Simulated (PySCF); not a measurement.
# Steps of a relaxation of Ce(HCS2)3

Ce(HCS2)3 (singlet in the valence; each metal's 4f electrons, 1 of them, lie in its core potential, out of spins and levels). PySCF 2.14.0, RKS r2SCAN, Ce lcecp-1-SVP with ECP47, S def2-SVP, C def2-SVP, H def2-SVP; non-relativistic Hamiltonian with scalar-relativistic core potentials where named; density fitting; no spin-orbit coupling. Origin of the start: template. Columns: position (Å) and force (eV/Å). Energies are counted from the last step; some of the 23 steps are shown. Forces carry noise of the integration grid, about 0.01 to 0.03 eV/Å.

Run from Python with OMP_NUM_THREADS=4. Where DIIS fails, smearing, a level shift and second-order steps follow.
It took 5.9 min on 4 threads of Arm Neoverse V2 (shared host), from the converged density of the start.

```xyz
13
step 0  E = 0.199 eV
Ce    0.0000    0.0000    0.0000     0.00    0.00    0.00
S     2.5519   -0.3818    1.4247     0.09   -0.23    0.94
S     2.5519    0.3818   -1.4247     0.09    0.23   -0.94
C     3.3519    0.0000    0.0000    -0.90    0.00    0.00
H     4.4419    0.0000    0.0000     0.43    0.00    0.00
S    -0.9453    2.4009    1.4247     0.17    0.20    0.96
S    -1.6066    2.0191   -1.4247    -0.25   -0.03   -0.95
C    -1.6759    2.9028    0.0000     0.44   -0.78    0.00
H    -2.2209    3.8468    0.0000    -0.22    0.38    0.00
S    -1.6066   -2.0191    1.4247    -0.25    0.03    0.95
S    -0.9453   -2.4009   -1.4247     0.17   -0.20   -0.96
C    -1.6759   -2.9028    0.0000     0.44    0.78    0.00
H    -2.2209   -3.8468    0.0000    -0.22   -0.38    0.00
```

```xyz
13
step 7  E = 0.007 eV
Ce    0.0000    0.0000    0.0000     0.00    0.00    0.00
S     2.4882   -0.3603    1.4938     0.01    0.01    0.00
S     2.4882    0.3603   -1.4938     0.01   -0.01    0.00
C     3.2082    0.0000    0.0000     0.00    0.00    0.00
H     4.3117    0.0000    0.0000    -0.01    0.00    0.00
S    -0.9320    2.3350    1.4938     0.00    0.00    0.00
S    -1.5561    1.9747   -1.4938     0.00    0.01    0.00
C    -1.6041    2.7784    0.0000     0.00    0.00    0.00
H    -2.1559    3.7341    0.0000     0.00    0.00    0.00
S    -1.5561   -1.9747    1.4938     0.00   -0.01    0.00
S    -0.9320   -2.3350   -1.4938     0.00    0.00    0.00
C    -1.6041   -2.7784    0.0000     0.00    0.00    0.00
H    -2.1559   -3.7341    0.0000     0.00    0.00    0.00
```

```xyz
13
step 15  E = 0.003 eV
Ce    0.0000    0.0000    0.0000     0.00    0.00    0.00
S     2.4925   -0.1591    1.5290     0.00    0.02   -0.05
S     2.4925    0.1591   -1.5290     0.00   -0.02    0.05
C     3.2132    0.0000    0.0000    -0.02    0.00    0.00
H     4.3169    0.0000    0.0000    -0.01    0.00    0.00
S    -1.1085    2.2381    1.5290    -0.01    0.02   -0.05
S    -1.3840    2.0791   -1.5290     0.00    0.01    0.06
C    -1.6066    2.7827    0.0000     0.02   -0.03    0.01
H    -2.1585    3.7386    0.0000     0.01   -0.01    0.00
S    -1.3840   -2.0791    1.5290     0.00   -0.01   -0.06
S    -1.1085   -2.2381   -1.5290    -0.01   -0.02    0.05
C    -1.6066   -2.7827    0.0000     0.02    0.03   -0.01
H    -2.1585   -3.7386    0.0000     0.01    0.01    0.00
```

Question: Where does the relaxation end?

Answer: It converges at step 22 in D3h:
```xyz
13
step 22  E = 0
Ce    0.0000    0.0000    0.0000
S     2.4900   -0.0039    1.5354
S     2.4900    0.0039   -1.5354
C     3.2108    0.0000    0.0000
H     4.3145    0.0000    0.0000
S    -1.2416    2.1584    1.5354
S    -1.2484    2.1545   -1.5354
C    -1.6054    2.7807    0.0000
H    -2.1573    3.7365    0.0000
S    -1.2484   -2.1545    1.5354
S    -1.2416   -2.1584   -1.5354
C    -1.6054   -2.7807    0.0000
H    -2.1573   -3.7365    0.0000
```

Question: How did the contacts change?

Answer: 
```json
{"contact": "Ce1–S2 (HCS2)", "start (Å)": "2.947", "end (Å)": "2.925"}
{"contact": "Ce1–S7 (HCS2)", "start (Å)": "2.947", "end (Å)": "2.925"}
{"contact": "Ce1–S11 (HCS2)", "start (Å)": "2.947", "end (Å)": "2.925"}
{"contact": "Ce1–S6 (HCS2)", "start (Å)": "2.947", "end (Å)": "2.925"}
```


No frequency check is given that shows the relaxed geometry to be a minimum. An lcecp potential fixes the number of 4f electrons, so in runs with it no electron can move into or out of that shell.
